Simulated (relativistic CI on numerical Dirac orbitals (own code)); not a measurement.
## Sensitivity of the levels of Mc³⁷⁺ to α and to the nuclear radius

These numbers are calculated, not measured: Dirac-Coulomb-Breit CI, orbitals from a KLI potential per configuration, derivatives by finite differences, unscaled Slater integrals, QED left out (own radial code, finite nucleus).

Configuration list (outside the closed core [Kr] 4d10 4f14 5s2): 5p⁶5d¹⁰, 5p⁶5d⁹5f, 5p⁶5d⁹6s, 5p⁵5d¹⁰5f, 5p⁶5d⁹6p. Double excitations out of closed p, d and f shells are left out; levels of such configurations are missing from the list, as are those of other unlisted configurations, and high levels can miss mixing partners.

With x = (α/α₀)² − 1 an excitation energy changes as ω = ω₀ + qx; K = 2q/ω₀ is the relative enhancement. Terms are leading LS components, so labels can repeat. The field-shift factor is F = δν/δ⟨r²⟩ for the transition from the lowest level.

Lowest level 5p⁶5d¹⁰ ¹S0.

| Level | ω₀ (cm⁻¹) | q (cm⁻¹) | F (GHz/fm²) |
| --- | --- | --- | --- |
| 5p⁶5d⁹5f ³P°0 | 1693016 | -10120 | 387 |
| 5p⁶5d⁹5f ³P°1 | 1717319 | -5066 | 394 |
| 5p⁶5d⁹5f ³H°5 | 1745476 | -11390 | 394 |
| 5p⁶5d⁹5f ³D°2 | 1748942 | -9517 | 397 |
| 5p⁶5d⁹5f ³F°3 | 1768583 | -10250 | 399 |
| 5p⁶5d⁹5f ³G°4 | 1772539 | -11200 | 397 |
| 5p⁶5d⁹5f ³H°6 | 1821394 | 65760 | 457 |
| 5p⁶5d⁹5f ¹D°2 | 1828240 | 66170 | 458 |
| 5p⁶5d⁹5f ³F°4 | 1855503 | 65640 | 461 |
| 5p⁶5d⁹5f ³G°5 | 1868466 | 65070 | 462 |
| 5p⁶5d⁹5f ³D°3 | 1875978 | 64500 | 463 |
| 5p⁶5d⁹5f ³D°1 | 1940285 | 141200 | 500 |
| 5p⁶5d⁹6s ³D3 | 2085648 | -2.206e+06 | 18400 |
| 5p⁶5d⁹5f ³H°4 | 2088214 | 341800 | 579 |
| 5p⁶5d⁹6s ¹D2 | 2099624 | -2.189e+06 | 18300 |
| 5p⁶5d⁹5f ³F°2 | 2102386 | 342800 | 585 |
| 5p⁶5d⁹5f ³G°3 | 2139430 | 342500 | 586 |
| 5p⁶5d⁹5f ³D°2 | 2167545 | 416200 | 642 |
| 5p⁶5d⁹5f ³H°5 | 2190972 | 419200 | 645 |
| 5p⁶5d⁹5f ³F°3 | 2210380 | 416900 | 649 |
| 5p⁶5d⁹5f ³G°4 | 2215788 | 419500 | 649 |
| 5p⁶5d⁹5f ¹P°1 | 2398080 | 216200 | 685 |
| 5p⁶5d⁹6s ³D1 | 2438436 | -1.849e+06 | 18600 |

At this charge energies of transitions that change n are usually good to better than 1 %, and those within a shell (Δn = 0) to a few per cent.

Question: Which transition from the lowest level has the largest |K|?

Answer: 5p⁶5d⁹6s ³D3 at 2085648 cm⁻¹, K = -2.12.
